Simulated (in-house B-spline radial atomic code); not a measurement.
Bk⁴⁺. Computed with a B-spline radial atomic code. Model: all-electron spherical atom, spin shells full or empty, radial basis limit, no spin-orbit coupling, Breit or QED, empty-state partial waves extrapolated as (l+1/2)^-4, RPA, G0W0 and static COHSEX of the highest shell as one setting changes (uncorrelated shells keep exact exchange).

Without the two-electron picture change, core correlation of heavy ions comes too large.

Given: element Bk; charge 4; filled core Rn; hamiltonian one-electron scalar X2C; mean-field start PBE; highest l of empty states 9; nuclear rms radius 5.8153 fm; highest mean-field shell 5f up.

Shell: 5f 7 0 (electrons up and down).

| lowest nl shells left uncorrelated | RPA correlation energy (hartree) | G0W0 level (eV) | G0W0 minus most complete (meV) | COHSEX level (eV) | linearised minus solved G0W0 (meV) |
| --- | --- | --- | --- | --- | --- |
| 0 | -8.7754 | -57.334 | 0 | -62.12 | -76.4 |
| 1 | -8.4592 | -57.334 | 0 | -62.12 | -76.4 |
| 2 | -8.2271 | -57.333 | 0.1 | -62.119 | -76.4 |
| 3 | -7.5637 | -57.333 | 0.5 | -62.119 | -76.4 |
| 4 | -7.3568 | -57.332 | 1.7 | -62.117 | -76.3 |
| 5 | ? | ? | ? | ? | ? |
| 6 | -5.6138 | -57.325 | 9 | -62.149 | -76.2 |
| 7 | -5.4244 | -57.321 | 12.4 | -62.139 | -76.1 |
| 8 | -4.8491 | -57.309 | 24.3 | -62.107 | -75.8 |
| 9 | -3.842 | -57.285 | 48.7 | -62.041 | -75.2 |
| 10 | -2.387 | -57.252 | 81.2 | -61.886 | -74.5 |
| 11 | -2.2425 | -57.234 | 99.1 | -61.852 | -74.1 |
| 12 | ? | ? | ? | ? | ? |
| 13 | -0.87987 | -57.271 | 62.2 | -61.676 | -80.6 |
| 14 | -0.73236 | -57.283 | 50.4 | -61.496 | -86 |
| 15 | -0.25372 | -57.745 | -411 | -60.592 | -54.1 |

Task: What follows for lowest nl shells left uncorrelated = 5?

Result: RPA correlation energy -6.7092 hartree; G0W0 level -57.327 eV; G0W0 minus most complete 6.6 meV; COHSEX level -62.114 eV; linearised minus solved G0W0 -76.2 meV.

Task: What follows for lowest nl shells left uncorrelated = 12?

Result: RPA correlation energy -1.7797 hartree; G0W0 level -57.189 eV; G0W0 minus most complete 144.3 meV; COHSEX level -61.721 eV; linearised minus solved G0W0 -73.7 meV.

Time and hardware: 16 timed runs behind this needed 2.6 to 20 s of wall time each (median 10 s), on one thread of Arm Neoverse N1. The hosts were shared, so the times are rough.
